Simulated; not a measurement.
Input:

Input:
```yaml
crystal:
  periodic: [false, false, false]
  atoms:
    - {symbol: K, position_ang: [-0.00000000, -0.00000000, -0.89756538]}
    - {symbol: O, position_ang: [0.00000000, 0.00000000, 1.78623276]}
    - {symbol: H, position_ang: [0.00000000, 0.00000000, 2.76388022]}
basis:
  gaussian:
    orbitals: STO-3G
hamiltonian:
  xc: {name: PBE0}
total_charge: 1
magnetization: {spin_polarized: true, initial_magnetization: 1}
```

Q: Predict the final energy.

A: -668.14464 Eh (PBE0/STO-3G). The basis has 19 functions.
